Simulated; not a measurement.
`C[O][InH][CH2]F` → `F[CH2][InH2]` + `C=O` at 500 K and 1 bar (β-hydride elimination).

Isolated molecules relaxed with PBE0-D4/def2-TZVP; ΔE leaves out vibrations. CCSD(T)/CBS is the MP2 limit (def2-TZVPP, def2-QZVPP) plus CCSD(T) − MP2 in def2-TZVPP, frozen cores. This one scheme is used for every species. def2 core potentials past Kr. For In outer-core shells are correlated without core-valence functions, which leaves a few kJ/mol of doubt a bond. One conformer a species, not always the lowest.

```csv
species,CCSD(T)/CBS energy (Eh),H − E (kJ/mol),S (J/(mol·K))
`C[O][InH][CH2]F`,-444.45605,250.5,467.4
`F[CH2][InH2]`,-330.00580,139.9,360.1
`C=O`,-114.39408,87.9,238.5
```

H − E and S are ideal-gas, rigid-rotor, harmonic terms from PBE0-D4/def2-TZVP, for one conformer and one mirror image of each species. 1 Eh = 2625.50 kJ/mol, R = 8.31446 J/(mol·K).

Task: By hand: ΔE, ΔH, ΔS and ΔG.

Result: ΔE = (-330.00580) + (-114.39408) − (-444.45605) = 0.05617 Eh = 147.5 kJ/mol. Δ(H − E) = 139.9 + 87.9 − 250.5 = -22.7, so ΔH = 124.8 kJ/mol. ΔS = 360.1 + 238.5 − 467.4 = 131.2 J/(mol·K). ΔG = 124.8 − 500 × (131.2)/1000 = 59.2 kJ/mol.

Task: By hand: the equilibrium constant, and the temperature at which ΔG would vanish if ΔH and ΔS stayed fixed.

Result: log₁₀ K = −ΔG/(RT ln 10) = -6.2. ΔG = 0 at ΔH/ΔS = 951 K.

The number of gas molecules changes by +1, which sets the sign of ΔS. A doubt of 5 kJ/mol in ΔE shifts log₁₀ K by 0.5 here. Other conformers and mirror images would add mixing entropy, several J/(mol·K) or more a flexible species. Modes under 60 cm⁻¹, often nearly free rotors, make the harmonic entropy too high. These are equilibria of isolated gas molecules and say nothing of rates. Largest T1 diagnostic: 0.016 (customary marks: 0.02 for closed shells, 0.045 for open ones).

Wall-clock times of runs on species here (4 to 11 atoms): PBE0-D4/def2-TZVPP single point (3 runs), 0.35 to 2.9 s each; MP2/def2-QZVPP single point (2 runs), 17 to 18 s each; PBE0-D4/def2-TZVP relaxation (3 runs), 4.1 to 48 s each; PBE0-D4/def2-TZVP vibrational analysis (3 runs), 4 s to 2.3 min each. They ran on 2 to 4 threads of Intel Xeon Platinum 8581C or Intel Xeon at 2.7 GHz (where recorded). Some hosts were shared, and the program was a development build.
